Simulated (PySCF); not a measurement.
## Magnetic susceptibility: SMILES CC(=O)[C@@H]1CCCS1, C6H10OS

Molfile (atoms numbered from 1):
```
C6H10OS
     RDKit          3D

 18 18  0  0  0  0  0  0  0  0999 V2000
    2.7104    0.1388   -0.0575 C   0  0  0  0  0  0  0  0  0  0  0  0
    1.3929    0.1457   -0.7833 C   0  0  0  0  0  0  0  0  0  0  0  0
    1.1914    0.7770   -1.7897 O   0  0  0  0  0  0  0  0  0  0  0  0
    0.3197   -0.7036   -0.1253 C   0  0  2  0  0  0  0  0  0  0  0  0
   -0.9275   -0.8885   -0.9781 C   0  0  0  0  0  0  0  0  0  0  0  0
   -1.7399    0.3954   -0.8454 C   0  0  0  0  0  0  0  0  0  0  0  0
   -1.8453    0.6855    0.6417 C   0  0  0  0  0  0  0  0  0  0  0  0
   -0.2218    0.2523    1.3583 S   0  0  0  0  0  0  0  0  0  0  0  0
    3.3419    0.9457   -0.4184 H   0  0  0  0  0  0  0  0  0  0  0  0
    3.2067   -0.8120   -0.2484 H   0  0  0  0  0  0  0  0  0  0  0  0
    2.5526    0.2327    1.0142 H   0  0  0  0  0  0  0  0  0  0  0  0
    0.7425   -1.6439    0.2317 H   0  0  0  0  0  0  0  0  0  0  0  0
   -1.5025   -1.7409   -0.6112 H   0  0  0  0  0  0  0  0  0  0  0  0
   -0.6448   -1.0675   -2.0158 H   0  0  0  0  0  0  0  0  0  0  0  0
   -1.2117    1.2057   -1.3491 H   0  0  0  0  0  0  0  0  0  0  0  0
   -2.7308    0.2938   -1.2888 H   0  0  0  0  0  0  0  0  0  0  0  0
   -2.5957    0.0586    1.1259 H   0  0  0  0  0  0  0  0  0  0  0  0
   -2.0469    1.7314    0.8628 H   0  0  0  0  0  0  0  0  0  0  0  0
  1  2  1  0
  2  3  2  0
  2  4  1  0
  4  5  1  0
  5  6  1  0
  6  7  1  0
  7  8  1  0
  8  4  1  0
  1  9  1  0
  1 10  1  0
  1 11  1  0
  4 12  1  1
  5 13  1  0
  5 14  1  0
  6 15  1  0
  6 16  1  0
  7 17  1  0
  7 18  1  0
M  END
```

Computed with PySCF, GIAO BHandHLYP/pcSseg-1 magnetisability, rotational g tensor and spin-rotation constants, non-relativistic, gas phase. Geometry: GFN2-xTB.

(1) What are the magnetisability and the molar susceptibility?

(2) Split it along the inertial axes a, b, c into diamagnetic and paramagnetic parts about the centre of mass, with the quadrupole moment.

(3) And the rotational g tensor?

Answers

(1) Isotropic -1423 × 10⁻³⁰ J/T², or -85.7 × 10⁻⁶ cm³/mol; principal values -1547, -1446, -1276 × 10⁻³⁰ J/T², anisotropy 238 × 10⁻³⁰ J/T² (root of half the summed squared differences of the principal values). The susceptibility is in cgs units.

(2) 
| axis | χ (10⁻⁶ cm³/mol) | diamagnetic (10⁻⁶ cm³/mol) | paramagnetic (10⁻⁶ cm³/mol) | summed x² of all electrons (Å²) | quadrupole Θ (D Å) |
| --- | --- | --- | --- | --- | --- |
| a | -90.5 | -561.5 | 471.0 | 177.5 | +6.35 |
| b | -80.1 | -927.6 | 847.5 | 91.2 | -7.43 |
| c | -86.5 | -1140.0 | 1053.4 | 41.1 | +1.08 |

Anisotropies 2χaa − χbb − χcc = -14.4 and 2χbb − χaa − χcc = +16.9 × 10⁻⁶ cm³/mol. Θ is traceless in Buckingham's convention.

(3) 
```
axis  rotational constant (GHz)        g  nuclear part  electronic part
   a                     2.7097  -0.0173        0.5824          -0.5996
   b                     1.5169  -0.0113        0.5926          -0.6039
   c                     1.1808  -0.0080        0.5764          -0.5844
```
Asymmetric top; isotopes 12C, 1H, 16O, 32S; no vibrational averaging.

Timing: the PySCF run behind this (18 atoms in its input) took 42 s of wall time on one thread of Intel Xeon Platinum 8488C, with a peak memory of 0.94 GiB. The host was shared with other jobs.
